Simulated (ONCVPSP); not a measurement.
# Pseudopotential generation for Li (Z = 3): ONCV, PBEsol, scalar-relativistic.

- Element: lithium (Li)
- Generator: ONCVPSP 4.0.1
- Type: optimised norm-conserving Vanderbilt (ONCV)
- Functional: PBEsol
- Relativity: scalar-relativistic
- Frozen core: [He]
- Valence charge: 1
- Reference configuration: 2s0.5 2p0.5
- Partial waves: 2s: rc 3.60 bohr, ncon 3, nbas 6, qcut 1.5 1/bohr, 3 projectors, debl 3.7 Ha; 2p: rc 3.60 bohr, ncon 4, nbas 7, qcut 2 1/bohr, local; d scattering state at 0.39 Ha: rc 4.20 bohr, ncon 4, nbas 9, qcut 2.7 1/bohr, 2 projectors, debl 0.8 Ha
- Local potential: the p channel
- Core correction: polynomial model core, fcfact 0.2

Calculated quality:

```
Cutoffs needed             : 1.7 Ha and 5.5 Ha (the cutoffs (Ha) at which the residual kinetic energy of the hardest occupied pseudo-wave falls to 1 and 0.1 mHa per electron) The cutoffs count occupied waves only; projector 3 of the s channel, the hardest unoccupied one, needs 17 Ha at the loose tolerance.
Ghost test                 : no bound ghost flagged; GHOST(+) flagged for s at 225.5 eV
Largest excitation error   : -6.0 meV (all-electron minus pseudo) for 2s0 2p1, out of 3 test configurations
rms error of d²Exc/dni dnj : 2.38 mHa without and 1.74 mHa with the model core
```

Generation and tests took about 4.8 s on one core of a shared server CPU.
